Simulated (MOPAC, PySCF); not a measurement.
C$_{6}$H$_{18}$InN$_{3}$, SMILES `C[N](C)[In]([N](C)C)[N](C)C`, neutral singlet in the gas phase. 

Cartesian coordinates (Å):
```xyz
28

C     -2.8738    -0.8961    -0.5523
N     -1.5934    -1.2603    -0.0162
C     -1.4919    -2.6452     0.3465
In    -0.0003    -0.0001     0.0010
N      1.8849    -0.7521     0.0870
C      3.0088     0.0190     0.5365
C      2.2427    -2.0306    -0.4580
N     -0.2963     2.0066     0.1102
C     -1.5519     2.5868     0.4930
C      0.6658     2.9656    -0.3524
H     -2.9095     0.1718    -0.8190
H     -3.6957    -1.0799     0.1727
H     -3.1315    -1.4684    -1.4702
H     -0.5079    -2.8741     0.7846
H     -2.2547    -2.9287     1.1030
H     -1.6373    -3.3311    -0.5171
H      3.7264     0.2557    -0.2798
H      3.5889    -0.5177     1.3173
H      2.6883     0.9754     0.9783
H      2.7685    -2.6670     0.2858
H      2.9215    -1.9471    -1.3348
H      1.3541    -2.5888    -0.7917
H     -2.0614     3.1098    -0.3462
H     -1.4273     3.3393     1.3009
H     -2.2477     1.8228     0.8734
H      0.3113     3.5325    -1.2409
H      0.9069     3.7213     0.4258
H      1.6125     2.4806    -0.6376
```
Charge 0, spin multiplicity 1.

All levels are single points at this geometry (PBE0-D4/def2-SVP); Pople sets use spherical d functions. Orbital energies aren't observables, and empty levels follow the basis.

HF/6-31G* (LANL2DZ on In) in PySCF gives dipole (D) = 0.46.

**Question.** Estimate the dipole (D) from each of these levels: B3LYP-D3(BJ)/def2-TZVP in PySCF; PBE0-D4/def2-TZVP in PySCF; B3LYP/6-311+G** (LANL2DZ on In) in PySCF; B3LYP/LANL2DZ in PySCF; PBE/6-31G* (LANL2DZ on In) in PySCF; SVWN5/6-31G* (LANL2DZ on In) in PySCF; PM6 in MOPAC; PM7 in MOPAC.

**Answer.** 
| level | dipole (D) |
|---|---|
| B3LYP-D3(BJ)/def2-TZVP in PySCF | 0.26 |
| PBE0-D4/def2-TZVP in PySCF | 0.27 |
| B3LYP/6-311+G** (LANL2DZ on In) in PySCF | 0.31 |
| B3LYP/LANL2DZ in PySCF | 0.45 |
| PBE/6-31G* (LANL2DZ on In) in PySCF | 0.23 |
| SVWN5/6-31G* (LANL2DZ on In) in PySCF | 0.25 |
| PM6 in MOPAC | 0.65 |
| PM7 in MOPAC | 0.57 |
